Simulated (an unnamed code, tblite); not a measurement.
Removing and adding an electron: InH2(NCO) (CH₂InNO). Charge 0, multiplicity 1. Geometry: PBE0-D4/def2-SVP. The unnamed code, gas phase; energy differences of separate SCF runs; the oxidised species was run as a doublet alone; the reduced species was run as a doublet alone.

```
atom   x (Å)   y (Å)   z (Å)
 In1   1.080   0.658   0.605
  H2   2.355  -0.419   0.980
  H3   0.804   2.335   0.799
  N4  -0.495  -0.287  -0.297
  C5  -1.419  -0.863  -0.798
  O6  -2.326  -1.424  -1.291
```

In the def2 sets In takes a core potential; there is no spin–orbit coupling. The xTB rows come from tblite. Correlated methods freeze 7 core orbitals; core or outer-core shells of In are correlated, in sets that lack core-valence functions.

Question: Estimate orbital energies and vertical ionisation energies and electron affinities at: GFN1-xTB; GFN2-xTB; HF/def2-TZVPP; PBE-D4/def2-TZVP; PBE-D4/def2-TZVPD; r2SCAN-D4/def2-TZVP; r2SCAN-D4/def2-TZVPD; PBE0-D4/def2-TZVP; PBE0-D4/def2-TZVPD; CCSD/def2-TZVPP; CCSD(T)/def2-TZVPP.

Answer: 
```json
{"level": "GFN1-xTB", "−HOMO (eV)": "11.29", "vertical IE (eV)": "14.59", "−LUMO (eV)": "5.50", "vertical EA (eV)": "3.03", "HOMO–LUMO gap (eV)": "5.79", "IE − EA (eV)": "11.56", "remarks": "–"}
{"level": "GFN2-xTB", "−HOMO (eV)": "11.55", "vertical IE (eV)": "14.72", "−LUMO (eV)": "7.92", "vertical EA (eV)": "4.84", "HOMO–LUMO gap (eV)": "3.63", "IE − EA (eV)": "9.88", "remarks": "–"}
{"level": "HF/def2-TZVPP", "−HOMO (eV)": "–", "vertical IE (eV)": "8.87", "−LUMO (eV)": "–", "vertical EA (eV)": "–", "HOMO–LUMO gap (eV)": "–", "IE − EA (eV)": "–", "remarks": "spin-contaminated (⟨S²⟩ 0.91) (+1 doublet)"}
{"level": "PBE-D4/def2-TZVP", "−HOMO (eV)": "6.45", "vertical IE (eV)": "9.62", "−LUMO (eV)": "2.85", "vertical EA (eV)": "–", "HOMO–LUMO gap (eV)": "3.60", "IE − EA (eV)": "–", "remarks": "–"}
{"level": "PBE-D4/def2-TZVPD", "−HOMO (eV)": "6.49", "vertical IE (eV)": "–", "−LUMO (eV)": "2.88", "vertical EA (eV)": "0.68", "HOMO–LUMO gap (eV)": "3.61", "IE − EA (eV)": "–", "remarks": "HOMO above zero (-1 doublet)"}
{"level": "r2SCAN-D4/def2-TZVP", "−HOMO (eV)": "6.72", "vertical IE (eV)": "9.72", "−LUMO (eV)": "2.56", "vertical EA (eV)": "–", "HOMO–LUMO gap (eV)": "4.16", "IE − EA (eV)": "–", "remarks": "–"}
{"level": "r2SCAN-D4/def2-TZVPD", "−HOMO (eV)": "6.75", "vertical IE (eV)": "–", "−LUMO (eV)": "2.57", "vertical EA (eV)": "0.73", "HOMO–LUMO gap (eV)": "4.17", "IE − EA (eV)": "–", "remarks": "HOMO above zero (-1 doublet)"}
{"level": "PBE0-D4/def2-TZVP", "−HOMO (eV)": "7.78", "vertical IE (eV)": "9.90", "−LUMO (eV)": "2.14", "vertical EA (eV)": "–", "HOMO–LUMO gap (eV)": "5.63", "IE − EA (eV)": "–", "remarks": "–"}
{"level": "PBE0-D4/def2-TZVPD", "−HOMO (eV)": "7.81", "vertical IE (eV)": "–", "−LUMO (eV)": "2.17", "vertical EA (eV)": "0.68", "HOMO–LUMO gap (eV)": "5.64", "IE − EA (eV)": "–", "remarks": "HOMO above zero (-1 doublet)"}
{"level": "CCSD/def2-TZVPP", "−HOMO (eV)": "–", "vertical IE (eV)": "9.97", "−LUMO (eV)": "–", "vertical EA (eV)": "–", "HOMO–LUMO gap (eV)": "–", "IE − EA (eV)": "–", "remarks": "spin-contaminated (⟨S²⟩ 0.91) (+1 doublet)"}
{"level": "CCSD(T)/def2-TZVPP", "−HOMO (eV)": "–", "vertical IE (eV)": "10.05", "−LUMO (eV)": "–", "vertical EA (eV)": "–", "HOMO–LUMO gap (eV)": "–", "IE − EA (eV)": "–", "remarks": "spin-contaminated (⟨S²⟩ 0.91) (+1 doublet)"}
```

Run but left out: MP2/def2-TZVPP (charge +1 doublet: ⟨S²⟩ 0.91, where a pure state has 0.75).   A HOMO above zero means that the electron is unbound at that level or that self-interaction error raises the level; the energy of removing that electron tells which. Raw xTB energy differences between charge states are shifted by several eV; the methods need an empirical correction for them.

Cost: timed runs behind this (inputs of 6 atoms), on Arm Neoverse V1. Of these: PBE-D4/def2-TZVP single point in the unnamed code (2 runs), 1 to 1.9 s each on 4 threads; PBE0-D4/def2-TZVPD single point in the unnamed code (2 runs), 1.8 to 3.6 s each on 4 threads; r2SCAN-D4/def2-TZVP single point in the unnamed code (2 runs), 2 to 4.2 s each on 4 threads; r2SCAN-D4/def2-TZVPD single point in the unnamed code (2 runs), 2.6 to 6 s each on 4 threads; CCSD(T)/def2-TZVPP single point in the unnamed code (2 runs), 35 s to 6.9 min each on 4 threads. Each time covers all that its run computed. The hosts were shared with other jobs. The unnamed code was a development build.
